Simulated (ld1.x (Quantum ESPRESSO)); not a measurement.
## Building the RRKJ potential for rubidium (LDA (PZ), fully relativistic).

ld1.x (Quantum ESPRESSO) 7.5 input, shortened:

```
&input
   title='Rb', zed=37., rel=2, dft='PZ', iswitch=3,
   config='[Kr] 4d-2 5s1 5p0', rel_dist='average'
 /
 &inputp
   pseudotype=2, tm=.false., rho0=0.005, lloc=-1, rcloc=2.25,
   nlcc=.false.
 /
3
4S  1  0   2.00   0.00  2.45  2.45  0.0
4P  2  1   6.00   0.00  2.00  2.00  0.0
4D  3  2  -2.00   0.50  2.45  2.45  0.0
 &test
   configts(1)='4s2 4p6 5s1 5p0'
 /
```

Open shells are filled in proportion to 2j + 1 (rel_dist='average').

Occupied shells without a wave of their own: 5s. They enter only through the test configuration that unscreens the potential.

All-electron outer shells of the reference configuration (LDA (PZ), scalar-relativistic, ld1.x):

```tsv
shell	level (eV)	outermost node (bohr)	outermost maximum (bohr)
3d	-104.21	–	0.39
4s	-31.97	0.62	1.25
4p	-16.03	0.64	1.42
5s	-2.37	1.79	4.22
5p	-0.79	2.20	6.14
```

**Question.** Does this generation succeed?

**Answer.** No. ld1.x (Quantum ESPRESSO) 7.5 stopped with "run_pseudo: Errors in PS-KS equation": the pseudo-atom solver did not find the valence states with the expected number of nodes, which is the usual sign of a ghost state. Before that it printed "Warning: n=2, l=0 expected 1 nodes, found 2".

Cost: the run behind this lasted 0.45 s of wall time on one thread (processor not recorded).
